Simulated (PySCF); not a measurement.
A series of related molecules.

All values: PBE0/pcSseg-1 (PySCF) at GFN2-xTB geometries, gas phase, one conformer each.

Task: Rank by dipole moment, lowest first.
A. `[CH2:1]=[C:2]([CH3:3])[Si@@H:4]1[CH2:5][SiH2:6][C:7](=[O:8])[O:9]1` with C1–C2–Si4–C5 103°
B. `[CH2:1]=[CH:2][Si@H:3]1[CH2:4][SiH2:5][C:6]1=[O:7]` with C1–C2–Si3–C4 -15°
C. `[CH2:1]=[C:2]([CH3:3])[C@H:4]1[CH2:5][SiH2:6][C:7]1=[O:8]` with C1–C2–C4–C5 -23°, C2–C4–C5–Si6 101°, C4–C5–Si6–C7 9°, C5–Si6–C7–O8 169°, C2–C4–C7–Si6 -110°
D. `[CH2:1]=[C:2]([CH3:3])[Si@@H:4]1[CH2:5][Si@H:6]([NH2:7])[C:8]1=[O:9]` with C1–C2–Si4–C5 -131°, C5–Si6–N7–H 73° and -151°, C2–Si4–C5–Si6 -103°, Si4–C5–Si6–N7 99°, C5–Si6–C8–O9 -170°, C2–Si4–C8–Si6 106°

Result: C (2.38 D), B (2.76 D), D (3.16 D), A (4.83 D).

Task: Rank by HOMO–LUMO gap, lowest first.
A. `CC(=C)[Si@@H]1C[SiH2]C1=O`
B. `C=C(C)[Si@@H]1C[SiH2]C(=O)O1`
C. `C=C(C)[C@H]1C[SiH2]C1=O`

Result: A (4.06 eV), C (5.17 eV), B (6.80 eV).

Task: Rank by LUMO energy, lowest first.
A. `C=C(C)[Si@@H]1C[Si@H](N)C1=O`
B. `C=C(C)[Si@@H]1C[SiH2]C1=O`
C. `[Si@@H]1(OC(=O)[SiH2]C1)C(=C)C`
D. `C=C(C)[C@H]1C[SiH2]C1=O`

Result: B (-1.90 eV), A (-1.75 eV), D (-1.32 eV), C (-0.56 eV).

All values together:

```tsv
SMILES	change	formula	μ (D)	HOMO (eV)	LUMO (eV)	lowest IAO charge (e)	highest IAO charge (e)	lowest Hirshfeld charge (e)	highest Hirshfeld charge (e)
C=C(C)[Si@@H]1C[SiH2]C1=O	parent	C5H10OSi2	2.52	-5.96	-1.90	-0.831 (C)	+0.795 (Si)	-0.255 (C)	+0.342 (Si)
C=C(C)[C@H]1C[SiH2]C1=O	Si replaced by C	C6H10OSi	2.38	-6.49	-1.32	-0.545 (C)	+0.644 (Si)	-0.220 (O)	+0.338 (Si)
CC(C)[Si@H]1C[SiH2]C1=O	H2 added to a C-C multiple bond	C5H12OSi2	2.81	-5.93	-1.85	-0.833 (C)	+0.796 (Si)	-0.256 (C)	+0.349 (Si)
C=C(C)[Si@@H]1C[SiH2]C(=O)O1	O inserted into a C-Si bond	C5H10O2Si2	4.83	-7.37	-0.56	-0.861 (C)	+1.115 (Si)	-0.260 (O)	+0.424 (Si)
C=C[Si@H]1C[SiH2]C1=O	terminal C group replaced by H	C4H8OSi2	2.76	-5.96	-1.90	-0.836 (C)	+0.806 (Si)	-0.256 (C)	+0.346 (Si)
C=C(C)[Si@@H]1C[Si@H](N)C1=O	H on Si replaced by NH2	C5H11NOSi2	3.16	-5.77	-1.75	-0.851 (C)	+0.945 (Si)	-0.303 (N)	+0.378 (Si)
```

Conformers: `[CH2:1]=[C:2]([CH3:3])[Si@@H:4]1[CH2:5][SiH2:6][C:7]1=[O:8]` with C1–C2–Si4–C5 -14°, C2–Si4–C5–Si6 -101°, Si4–C5–Si6–C7 -8°, C5–Si6–C7–O8 -171°, C2–Si4–C7–Si6 108°; `[CH2:1]=[C:2]([CH3:3])[C@H:4]1[CH2:5][SiH2:6][C:7]1=[O:8]` with C1–C2–C4–C5 -23°, C2–C4–C5–Si6 101°, C4–C5–Si6–C7 9°, C5–Si6–C7–O8 169°, C2–C4–C7–Si6 -110°; `[CH3:1][CH:2]([CH3:3])[Si@H:4]1[CH2:5][SiH2:6][C:7]1=[O:8]` with C1–C2–Si4–C5 69°, C2–Si4–C5–Si6 103°, Si4–C5–Si6–C7 8°, C5–Si6–C7–O8 167°, C2–Si4–C7–Si6 -105°; `[CH2:1]=[C:2]([CH3:3])[Si@@H:4]1[CH2:5][SiH2:6][C:7](=[O:8])[O:9]1` with C1–C2–Si4–C5 103°; `[CH2:1]=[CH:2][Si@H:3]1[CH2:4][SiH2:5][C:6]1=[O:7]` with C1–C2–Si3–C4 -15°; `[CH2:1]=[C:2]([CH3:3])[Si@@H:4]1[CH2:5][Si@H:6]([NH2:7])[C:8]1=[O:9]` with C1–C2–Si4–C5 -131°, C5–Si6–N7–H 73° and -151°, C2–Si4–C5–Si6 -103°, Si4–C5–Si6–N7 99°, C5–Si6–C8–O9 -170°, C2–Si4–C8–Si6 106°.

Task: Give the shifts from the parent, `C=C(C)[Si@@H]1C[SiH2]C1=O`.

Result: 
```json
{"SMILES": "C=C(C)[C@H]1C[SiH2]C1=O", "change in μ (D)": "-0.14", "change in HOMO (eV)": "-0.53", "change in LUMO (eV)": "+0.58"}
{"SMILES": "CC(C)[Si@H]1C[SiH2]C1=O", "change in μ (D)": "+0.29", "change in HOMO (eV)": "+0.03", "change in LUMO (eV)": "+0.05"}
{"SMILES": "C=C(C)[Si@@H]1C[SiH2]C(=O)O1", "change in μ (D)": "+2.31", "change in HOMO (eV)": "-1.41", "change in LUMO (eV)": "+1.34"}
{"SMILES": "C=C[Si@H]1C[SiH2]C1=O", "change in μ (D)": "+0.24", "change in HOMO (eV)": "0.00", "change in LUMO (eV)": "0.00"}
{"SMILES": "C=C(C)[Si@@H]1C[Si@H](N)C1=O", "change in μ (D)": "+0.64", "change in HOMO (eV)": "+0.19", "change in LUMO (eV)": "+0.15"}
```

Timing: 6 timed runs behind this (PBE0/pcSseg-1 NMR shielding; inputs of 15 to 20 atoms) needed 61 s to 2.4 min of wall time each (median 2.1 min), on one thread of Arm Neoverse N1 or Intel Xeon at 2.5 GHz. The hosts were shared with other jobs, which can slow a run.
